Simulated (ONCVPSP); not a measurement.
**Configuration tests for einsteinium (ONCV)**

Es (Z = 99), optimised norm-conserving Vanderbilt (ONCV), made with ONCVPSP 4.0.1 (PBE, scalar-relativistic). Core [Xe] 4f14 5d10, reference 5f11 6s2 6p6 (charge +2). Waves: 6s: rc 1.95 bohr, ncon 3, nbas 6, qcut 6.4 1/bohr, 2 projectors, debl 2.6 Ha; 6p: rc 2.55 bohr, ncon 3, nbas 8, qcut 4.7 1/bohr, 1 projector; d scattering state at 0.47 Ha: rc 2.05 bohr, ncon 4, nbas 9, qcut 5.1 1/bohr, 2 projectors, debl 0.9 Ha; 5f: rc 1.40 bohr, ncon 4, nbas 9, qcut 10 1/bohr, 2 projectors, debl 2.7 Ha. Local part: polynomial inside 1.30 bohr (lpopt 5, dvloc0 0 Ha). Core correction: Teter function, fcfact 1.75, rcfact 1.15.

In the s channel the program set the typed energies aside and used -2.674, 0.050 Ha. In the d channel the program set the typed energies aside and used 0.050, 0.950 Ha.

Energies are relative to the spin-unpolarised reference configuration 5f11 6s2 6p6; without spin polarisation the order of configurations can differ from experiment. Not all tests gave a result: 1 of 4 tests not solved or not reliable.

```csv
valence configuration,charge,ΔE all-electron (eV),error AE − PS (meV)
5f11 6s2 6p6 7s2,0,-19.143,+16
5f11 6s2 6p6 7s1,+1,-12.479,+9.7
5f10 6s2 6p6,+3,26.348,+269
```

Note: ghosts flagged at negative energy: s at -45.8 eV, p at -18.3 eV; no localised positive-energy state flagged. A true bound ghost makes a file unfit for plane-wave use.

Time and hardware: the ONCVPSP run behind this took 4.5 s on one thread (processor not recorded).
